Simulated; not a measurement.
Correlation energies from several functionals, in hartree. Species: Ra2+ [Rn]; Rf2+ [Rn] 5f14 7s2; Sb3+ [Kr] 4d10 5s2; Rb4+ [Ar] 3d10 4s2 4p3. Calculated with a radial shooting solver on a logarithmic mesh with Libxc functionals: non-relativistic Kohn-Sham, exchange-only LDA, spin-polarised, spherical densities, point nucleus. Every spin shell is full or empty, so the densities are truly spherical. Functionals are evaluated on that one density, not self-consistently.

| functional | Ra2+ | Rf2+ | Sb3+ | Rb4+ |
|---|---|---|---|---|
| PW92 | -9.1233 | -11.117 | -4.7259 | -3.1293 |
| VWN5 | -9.1594 | -11.160 | -4.7466 | -3.1442 |
| PZ | -9.1343 | -11.132 | -4.7247 | -3.1234 |
| Wigner | -4.6654 | -5.5501 | -2.5870 | -1.7027 |
| Chachiyo | -9.0273 | -11.008 | -4.6657 | -3.0839 |
| LYP | -4.7180 | -5.7070 | -2.4949 | -1.6385 |
| PW91 | -5.7834 | -7.1568 | -2.8355 | -1.7944 |
| AM05 | -8.6103 | -10.535 | -4.4048 | -2.8957 |
| OP (B88) | -4.6345 | -5.6225 | -2.4259 | -1.5777 |
| TPSS | -5.3896 | -6.6873 | -2.6227 | -1.6480 |
| revTPSS | -5.4333 | -6.7348 | -2.6523 | -1.6703 |
| SCAN | -5.4162 | -6.7675 | -2.6183 | -1.6503 |
| Tao-Mo | -5.2748 | -6.5726 | -2.5342 | -1.5742 |

Run times: 4 timed runs behind this needed 0.18 to 0.39 s of wall time each, on one thread (processor not recorded).
